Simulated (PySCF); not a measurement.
C₃H₇O, charge -1, singlet, geometry from GFN2-xTB (a state made from the parent by changing its charge); MP2/6-31G in PySCF.

PySCF was given this input:
```python
from pyscf import gto, scf, mp

mol = gto.M(
    atom='''
C    -1.127565   -0.862546   -0.007794
C    -0.074374    0.295099   -0.236545
C     1.339935   -0.412867   -0.222631
O    -0.186799    1.301155    0.577998
H    -0.989412   -1.287286    0.986281
H    -1.026489   -1.655066   -0.754212
H    -2.133172   -0.447923   -0.065371
H    -0.223500    0.578761   -1.355591
H     1.527671   -0.828570    0.767128
H     1.399438   -1.212963   -0.965429
H     2.111883    0.325699   -0.434973
''',
    basis='6-31g',
    charge=-1,
    spin=0,
    verbose=4,
)

mf = scf.RHF(mol)
mf.kernel()

pt = mp.MP2(mf)
pt.kernel()
print('E(MP2) = %.10f' % pt.e_tot)
mf.analyze()
```

Problem. Write the output that PySCF gives for this input, abridged.

Solution. 
```
PySCF version 2.14.0

[INPUT] verbose = 4
[INPUT] num. atoms = 11
[INPUT] num. electrons = 34
[INPUT] charge = -1
[INPUT] spin (= nelec alpha-beta = 2S) = 0
[INPUT] symmetry False subgroup None
[INPUT] Mole.unit = angstrom
[INPUT] Symbol           X                Y                Z      unit          X                Y                Z       unit  Magmom
[INPUT]  1 C     -1.127565000000  -0.862546000000  -0.007794000000 AA   -2.130789037645  -1.629975709839  -0.014728525415 Bohr   0.0
[INPUT]  2 C     -0.074374000000   0.295099000000  -0.236545000000 AA   -0.140546490788   0.557656289633  -0.447005266135 Bohr   0.0
[INPUT]  3 C      1.339935000000  -0.412867000000  -0.222631000000 AA    2.532110174719  -0.780205555871  -0.420711616838 Bohr   0.0
[INPUT]  4 O     -0.186799000000   1.301155000000   0.577998000000 AA   -0.352998950343   2.458826595608   1.092257920546 Bohr   0.0
[INPUT]  5 H     -0.989412000000  -1.287286000000   0.986281000000 AA   -1.869717704358  -2.432617983987   1.863800971862 Bohr   0.0
[INPUT]  6 H     -1.026489000000  -1.655066000000  -0.754212000000 AA   -1.939783079879  -3.127621458079  -1.425254119860 Bohr   0.0
[INPUT]  7 H     -2.133172000000  -0.447923000000  -0.065371000000 AA   -4.031110856591  -0.846451794894  -0.123533286489 Bohr   0.0
[INPUT]  8 H     -0.223500000000   0.578761000000  -1.355591000000 AA   -0.422353788840   1.093699781579  -2.561695726925 Bohr   0.0
[INPUT]  9 H      1.527671000000  -0.828570000000   0.767128000000 AA    2.886879798440  -1.565770375031   1.449661822485 Bohr   0.0
[INPUT] 10 H      1.399438000000  -1.212963000000  -0.965429000000 AA    2.644554548309  -2.292167869231  -1.824396402713 Bohr   0.0
[INPUT] 11 H      2.111883000000   0.325699000000  -0.434973000000 AA    3.990880477125   0.615481909045  -0.821979841580 Bohr   0.0

nuclear repulsion = 125.542220145702
number of shells = 34
number of NR pGTOs = 116
number of NR cGTOs = 50
basis = 6-31g
ecp = {}

******** <class 'pyscf.scf.hf.RHF'> ********
method = RHF
initial guess = minao
damping factor = 0
level_shift factor = 0
DIIS = <class 'pyscf.scf.diis.CDIIS'>
diis_start_cycle = 1
diis_space = 8
diis_damp = 0
SCF conv_tol = 1e-09
SCF conv_tol_grad = None
SCF max_cycles = 50
direct_scf = True
direct_scf_tol = 1e-13
Set gradient conv threshold to 3.16228e-05
Initial guess from minao.
init E= -192.771702787218
  HOMO = -0.279494124987688  LUMO = 0.164512257394277  gap/eV = 12.08203
cycle= 1 E= -192.251997044004  delta_E= 0.52  |g|= 0.772  |ddm|= 2.76
  HOMO = 0.0817914312006294  LUMO = 0.395913149276185  gap/eV = 8.54769
cycle= 2 E= -192.329268132915  delta_E= -0.0773  |g|= 0.56  |ddm|= 2.04
  HOMO = -0.0756168533069852  LUMO = 0.409487903263088  gap/eV = 13.20037
cycle= 3 E= -192.389886755327  delta_E= -0.0606  |g|= 0.0474  |ddm|= 0.904
  HOMO = -0.0858484962398567  LUMO = 0.41013649920868  gap/eV = 13.49644
cycle= 4 E= -192.3907752841  delta_E= -0.000889  |g|= 0.0124  |ddm|= 0.0865
  HOMO = -0.0841501316974833  LUMO = 0.411607764825537  gap/eV = 13.49026
cycle= 5 E= -192.39083706915  delta_E= -6.18e-05  |g|= 0.00436  |ddm|= 0.0255
  HOMO = -0.0842850695427124  LUMO = 0.411245509571976  gap/eV = 13.48407
cycle= 6 E= -192.390848210048  delta_E= -1.11e-05  |g|= 0.000944  |ddm|= 0.0179
  HOMO = -0.0843753811471011  LUMO = 0.411300196537979  gap/eV = 13.48802
cycle= 7 E= -192.390848863107  delta_E= -6.53e-07  |g|= 0.00015  |ddm|= 0.00428
  HOMO = -0.0844164892566028  LUMO = 0.411303169786992  gap/eV = 13.48922
cycle= 8 E= -192.390848876405  delta_E= -1.33e-08  |g|= 4.26e-05  |ddm|= 0.000552
  HOMO = -0.0844087752460179  LUMO = 0.411301711534582  gap/eV = 13.48897
cycle= 9 E= -192.390848877082  delta_E= -6.76e-10  |g|= 8.65e-06  |ddm|= 9.03e-05
  HOMO = -0.084409470620745  LUMO = 0.411301661825298  gap/eV = 13.48899
Extra cycle  E= -192.390848877136  delta_E= -5.42e-11  |g|= 3.78e-06  |ddm|= 3.53e-05
converged SCF energy = -192.390848877136

******** <class 'pyscf.mp.mp2.RMP2'> ********
nocc = 17, nmo = 50
E(RMP2) = -192.801319726212  E_corr = -0.410470849075591
E(SCS-RMP2) = -192.801750981085  E_corr = -0.41090210394848
E_corr(same-spin) = -0.0942264403179569
E_corr(oppo-spin) = -0.316244408757634
E(MP2) = -192.8013197262
**** SCF Summaries ****
Total Energy =                        -192.390848877136136
Nuclear Repulsion Energy =             125.542220145701677
One-electron Energy =                 -518.103684356856888
Two-electron Energy =                  200.170615334019089
Two-electron Coulomb Energy =          226.667389930410167
DFT Exchange-Correlation Energy =      -26.496774596391077
HOMO-LUMO gap [eV] =                    13.488986979400611
**** MO energy ****
MO #1   energy= -20.1805690440765  occ= 2
MO #2   energy= -11.058676646651   occ= 2
MO #3   energy= -11.0155463597562  occ= 2
MO #4   energy= -11.0155235029704  occ= 2
MO #5   energy= -1.02686419123107  occ= 2
MO #6   energy= -0.798059557512914 occ= 2
MO #7   energy= -0.735342482324179 occ= 2
MO #8   energy= -0.538535434452644 occ= 2
MO #9   energy= -0.414076662675451 occ= 2
MO #10  energy= -0.38377081545017  occ= 2
MO #11  energy= -0.369208706408889 occ= 2
MO #12  energy= -0.345436302837013 occ= 2
MO #13  energy= -0.287864765059509 occ= 2
MO #14  energy= -0.284846402607998 occ= 2
MO #15  energy= -0.252798199441863 occ= 2
MO #16  energy= -0.0896993822625394 occ= 2
MO #17  energy= -0.084409470620745 occ= 2
MO #18  energy= 0.411301661825298  occ= 0
MO #19  energy= 0.467481364187067  occ= 0
MO #20  energy= 0.474979101593532  occ= 0
MO #21  energy= 0.475607681377151  occ= 0
MO #22  energy= 0.504373901690835  occ= 0
MO #23  energy= 0.522834426028658  occ= 0
MO #24  energy= 0.530157077798307  occ= 0
MO #25  energy= 0.588806014459363  occ= 0
 ** Mulliken pop on meta-lowdin orthogonal AOs  **
 ** Mulliken pop  **
 ** Mulliken atomic charges  **
charge of    0C =     -0.32371
charge of    1C =      0.24769
charge of    2C =     -0.32371
charge of    3O =     -0.88959
charge of    4H =      0.06230
charge of    5H =      0.04312
charge of    6H =      0.06843
charge of    7H =     -0.05836
charge of    8H =      0.06230
charge of    9H =      0.04312
charge of   10H =      0.06843

WARN: System has nonzero charge -1; the dipole moment is origin-dependent.
Location of origin: [0. 0. 0.]

Dipole moment(X, Y, Z, Debye):  0.63803, -4.29063, -1.65269
```
